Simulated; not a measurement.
## Worked example: the step energy

An elementary step of CH7BF2, singlet (CH₅B ([BH2][CH3]) + HF + HF → BH₂F ([BH2][F]) + CH₄ + HF; B–C, H–F, H–F broken or loosened, B–F, C–H, H–F formed or tightened). “Start” and “end” are the PBE0-D4/def2-TZVP structures reached by relaxing down either side of its saddle point, with the molecules still in contact.

Program: an electronic-structure code. Basis: def2-TZVPP and def2-QZVPP. Cores are frozen in the correlated methods.

Energies in eV:

| quantity | end | start |
| --- | --- | --- |
| Hartree–Fock, triple zeta (X = 3) | -7229.04613 | -7227.26548 |
| Hartree–Fock, quadruple zeta (X = 4) | -7229.39521 | -7227.60150 |
| MP2 correlation, X = 3 | -22.54452 | -23.02485 |
| MP2 correlation, X = 4 | -24.43217 | -24.92113 |
| CCSD(T) correlation, X = 3 | -24.17727 | -24.64221 |

Q: Work out the step energy at the basis limit: extrapolate Hartree–Fock as E(X) = E∞ + A exp(−7.88 √X) and the MP2 correlation as E(X) = E∞ + B X^−2.97 (the exponents that Neese and Valeev fitted for def2-TZVPP and QZVPP), then add CCSD(T) − MP2 in triple zeta.

A: Each step is linear, so take the differences first (end − start): Hartree–Fock -1.78065 (X = 3) and -1.79371 (X = 4); MP2 correlation 0.48033 and 0.48896; CCSD(T) correlation 0.46494.
Two points give E∞ = E(4) + w [E(4) − E(3)], with w = 1/(exp(7.88 (2 − √3)) − 1) = 0.1377 for Hartree–Fock and w = 1/((4/3)^2.97 − 1) = 0.7407 for the correlation.
Hartree–Fock: -1.79371 + 0.1377 × (-0.01306) = -1.7955 eV.
MP2 correlation: 0.48896 + 0.7407 × 0.00863 = 0.4954 eV.
CCSD(T) − MP2: 0.46494 − 0.48033 = -0.0154 eV.
Sum: -1.7955 + 0.4954 + (-0.0154) = -1.3155 eV, or -30.34 kcal/mol. Plain CCSD(T) in triple zeta gives -1.3157 eV, so the larger basis shifts the result by 0.0002 eV.

T1 diagnostic: at most 0.011.

Labels in which every atom is bracketed show which atoms are joined, not bond orders.

For scale, one of the runs: CCSD(T)/def2-TZVPP, 222 basis functions (an equivalent command: `dft run in.yaml --threads 4`). The run took 42 s on 4 CPU threads (shared host), with 3.9 GiB of host memory at its peak.
